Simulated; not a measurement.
Ds LXXXIX, configuration [Ar] 3d2 4s2 (not the ground configuration).

Method: scalar-relativistic Kohn-Sham, r2SCAN, spin-polarised, spherical densities, finite nucleus; open shells are filled with parallel spins first (spin-orbit coupling, left out, can overturn this in heavy ions); meta-GGA in the generalised Kohn-Sham scheme; Fermi nuclear charge, rms radius 6.05 fm (estimated from 0.836 A^(1/3) + 0.57 fm); computed with a radial shooting solver on a logarithmic mesh with Libxc functionals.

Energy parts (eV):
part                       energy
total                  -937886.30
kinetic                1298736.87
electron-nucleus      -2312242.41
Hartree                  84843.66
exchange-correlation     -9224.43

Orbitals (lengths in bohr, moments of r in powers of bohr; r(max) is where P^2 peaks):
\begin{tabular}{lrrrrrr}
orbital & occ. & eigenvalue (eV) & <r> & r(max) & <r^4> & <1/r> \\ \hline
1s up & 1 & -191344.6 & 0.01015 & 0.005533 & 6.987e-08 & 178.6 \\
1s down & 1 & -191344.5 & 0.01015 & 0.005533 & 6.986e-08 & 178.6 \\
2s up & 1 & -45062.33 & 0.04241 & 0.03546 & 8.401e-06 & 42.41 \\
2s down & 1 & -45043.09 & 0.04239 & 0.03545 & 8.387e-06 & 42.43 \\
2p up & 3 & -36221.11 & 0.04223 & 0.03252 & 9.691e-06 & 30.79 \\
2p down & 3 & -36202.32 & 0.04221 & 0.03250 & 9.670e-06 & 30.80 \\
3s up & 1 & -17168.28 & 0.1069 & 0.1002 & 0.0002571 & 15.86 \\
3s down & 1 & -17138.42 & 0.1070 & 0.1002 & 0.0002579 & 15.84 \\
3p up & 3 & -14692.90 & 0.1136 & 0.1067 & 0.0003449 & 12.71 \\
3p down & 3 & -14665.67 & 0.1137 & 0.1068 & 0.0003464 & 12.69 \\
3d up & 2 & -13331.67 & 0.1032 & 0.08707 & 0.0002519 & 11.47 \\
3d down & 0 & -13296.97 & 0.1033 & 0.08714 & 0.0002535 & 11.46 \\
4s up & 1 & -8754.281 & 0.2067 & 0.2068 & 0.003224 & 7.896 \\
4s down & 1 & -8745.707 & 0.2070 & 0.2070 & 0.003237 & 7.883 \\
4p up & 0 & -7793.308 & 0.2207 & 0.2226 & 0.004278 & 6.702 \\
4p down & 0 & -7785.929 & 0.2209 & 0.2228 & 0.004296 & 6.693 \\
5s up & 0 & -5223.678 & 0.3372 & 0.3537 & 0.02206 & 4.799 \\
5s down & 0 & -5223.551 & 0.3382 & 0.3546 & 0.02226 & 4.777 \\
\end{tabular}

The highest occupied level is 4s down at -8745.7 eV. The configuration is held as typed, so some empty levels lie below it. Spin moment in Bohr magnetons: 2. The spin density at the nucleus is 268 e/bohr^3 (1s -65, 2s -2153, 3s 1694, 4s 792). Summed over all electrons, <r^2> = 0.2552 bohr^2, which gives a Langevin (diamagnetic) susceptibility term of -0.202 x 10^-6 cm^3/mol. The density falls to 0.001 e/bohr^3 at r = 0.53 bohr. The electron density at the nucleus is 3.377e+07 e/bohr^3 (large components only).

The run behind this needed 0.15 s (wall time) on one thread (processor not recorded).
